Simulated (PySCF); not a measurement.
Ionisation energy of Lr(57+) by level of theory

Lr(57+) [Kr] 4d10 (1S) → Lr(58+) [Kr] 4d9 (2D), as a difference of total energies. Computed with PySCF 2.14 in an uncontracted even-tempered set (18 s from 8.6 bohr⁻², ratio 2.5; 14 p from 11 bohr⁻², ratio 2.5; 8 d from 11 bohr⁻², ratio 2.5; 4 f from 54 bohr⁻², ratio 2.7; 3 g from 80 bohr⁻², ratio 2.7), with the spin-free X2C one-electron Hamiltonian (Gaussian nucleus). Correlated levels: outer shells: [Ar] 3d10 frozen; virtual orbitals above 40 to 60 times the deepest correlated orbital energy dropped. The calculations carry no spin-orbit coupling.

```
                method  ionisation energy (eV)
                   UHF                  3782.2
                   LDA                  3781.6
                   PBE                  3781.7
                  PBE0                  3782.4
                r2SCAN                  3783.2
    MP2 (outer shells)                  3782.7
SCS-MP2 (outer shells)                  3782.6
```

A first-order spin-orbit estimate (lowest level to lowest level, LS coupling) adds -38.626 eV.

Breit and QED terms and the two-electron picture change are absent.

For comparison: 3741 ± 6 eV (theoretical estimate listed by NIST; NIST Atomic Spectra Database, ionization energies).
